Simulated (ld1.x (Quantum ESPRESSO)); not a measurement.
## PW91 PAW dataset for Be (Z = 4), non-relativistic all-electron reference.

beryllium (Be), PAW, made with ld1.x (Quantum ESPRESSO) 7.5 (PW91, non-relativistic). Core none, reference 1s2 2s0 2p0 (charge +2). Waves: 1s (bound): rcut 0.70, rcutus 0.85 bohr; 2s (bound, empty): rcut 0.70, rcutus 0.85 bohr; 2p (bound, empty): rcut 1.50, rcutus 1.70 bohr; 2p channel at 0.4 Ry: rcut 1.50, rcutus 1.70 bohr. Local part: all-electron potential smoothed inside 0.90 bohr (lloc = -1). Core correction: none. Augmentation charge: PSQ, inside the norm-conserving radii.

All-electron outer shells of the reference configuration (PW91, non-relativistic, ld1.x):

| shell | level (eV) | outermost node (bohr) | outermost maximum (bohr) |
| --- | --- | --- | --- |
| 1s | -132.52 | – | 0.27 |
| 2s | -20.80 | 0.58 | 1.63 |
| 2p | -17.31 | – | 1.44 |

Results:

| Property | Result |
| --- | --- |
| Cutoffs needed | 70 Ry and 110 Ry (the cutoffs (Ry, on a coarse ladder) from which the occupation-weighted sum of valence levels, in a spherical-Bessel basis at the reference potential, stays within 10 and 1 mRy of its value at 400 Ry) The cutoffs count occupied waves only; the empty 2s level needs 120 Ry at the loose tolerance. |
| Ghost test | no extra level below or beside the all-electron valence levels (s, p, d, f tested) (spherical-Bessel basis up to 400 Ry, 20 bohr box) |
| Largest excitation error | -24 meV (all-electron minus pseudo) for 1s1 2s2 2p0, out of 7 test configurations |
| Lowest eigenvalue of the overlap operator | 0.18 (s channel) |
| Density cutoff estimated by the generator | 394 Ry |

Generation and tests took about 2.2 s on one core of a shared server CPU.
